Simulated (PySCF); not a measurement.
## Sn(OH)3SH and carbonyl sulfide

A complex built from Sn(OH)3SH and carbonyl sulfide; neutral, singlet.

Parts: 1 = Sn(OH)3SH ([OH][Sn]([OH])([OH])[SH]), atoms 1–9; 2 = carbonyl sulfide (O=C=S), atoms 10–12.

Coordinates in Å:
```
O1     -1.279    1.768   -0.974
Sn2    -0.219    0.244   -0.307
O3     -1.428   -1.289   -0.074
O4      0.503    0.975    1.378
S5      1.457   -0.621   -1.776
H6     -1.024    2.583   -0.524
H7     -2.289   -0.993    0.255
H8      1.227    0.441    1.728
H9      0.749   -1.771   -1.883
O10    -4.294    1.857   -1.610
C11    -4.193    1.376   -0.568
S12    -4.122    0.726    0.861
```

In these coordinates H7···S12 is 2.586 Å. Part 2 is then moved rigidly along that line, all else held; at short range other atoms may come into contact.

The starting structure comes from a short search with a few starts; no frequency run checks that it is a minimum, and another way of binding may lie lower.

Method: OPBE-D3(BJ)/def2-SVP interaction energy, counterpoise and uncorrected, gas phase (PySCF 2.14.0). Density fitting is used. The geometry comes from PBE0-D3(BJ)/def2-SVP.

Energies in kcal/mol, cluster less frozen parts; CP is counterpoise-corrected.

**Question.** How do the values run over the points 2.069, 2.198, 2.327, 2.457, 2.586, 2.715, 2.845, 3.232, 3.879, 5.172, 7.758?

**Answer.** 
| H7···S12 (Å) | CP | uncorrected | dispersion |
| --- | --- | --- | --- |
| 2.069 | 2.12 | -1.27 | -10.21 |
| 2.198 | -0.13 | -3.22 | -9.39 |
| 2.327 | -1.54 | -4.34 | -8.55 |
| 2.457 | -2.39 | -4.90 | -7.72 |
| 2.586 | -2.87 | -5.12 | -6.90 |
| 2.715 | -3.10 | -5.13 | -6.12 |
| 2.845 | -3.17 | -5.01 | -5.38 |
| 3.232 | -2.92 | -4.26 | -3.52 |
| 3.879 | -1.92 | -2.54 | -1.64 |
| 5.172 | -0.45 | -0.49 | -0.39 |
| 7.758 | -0.04 | -0.04 | -0.04 |

Atoms past Kr carry effective core potentials.

The 11 runs took 2.5 min in all, one thread each of AMD EPYC 7R13 on a shared host, launched as `OMP_NUM_THREADS=1 python cluster_run.py task.json out`.
